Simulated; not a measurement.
Results of a calculation; reference values are marked as such.
Question: These are the eigenvalues of the occupied orbitals of an atom or ion with whole-number occupations (hartree). Code: a radial shooting solver on a logarithmic mesh with Libxc functionals. Model: Dirac Kohn-Sham, relativistic LDA (MacDonald-Vosko exchange, VWN5 correlation), spin-unpolarised, spherical densities, finite nucleus; Fermi nuclear charge, rms radius of each element as measured or else 0.836 A^(1/3) + 0.57 fm.

1s1/2: -3494.573
2s1/2: -637.7382
2p1/2: -614.1996
2p3/2: -520.0437
3s1/2: -159.3820
3p1/2: -148.5832
3p3/2: -127.3298
3d3/2: -109.5530
3d5/2: -105.0542
4s1/2: -41.22138
4p1/2: -36.45615
4p3/2: -31.13016
4d3/2: -23.34424
4d5/2: -22.34412
4f5/2: -12.14561
4f7/2: -11.90578
5s1/2: -11.53743
5p1/2: -9.79980
5p3/2: -8.65835
5d3/2: -6.09781
5d5/2: -5.92938

Which element is it, and in what charge state? The configuration may be excited. Open shells, if any, fill j = l - 1/2 first.

Answer: Z = 85, astatine, charge +9: At9+ in [Xe] 4f14 5d8. The list shows which subshells hold electrons but not how many an open one holds; the 1s level, -3494.6 hartree, gives Z - s = 83.6 by -(Z - s)^2/2, which with screening and relativity narrows Z to a few neighbours, and the depths of the outer levels then fix element, charge and occupations together.

The run behind this took 0.12 s of wall time on one thread (processor not recorded).
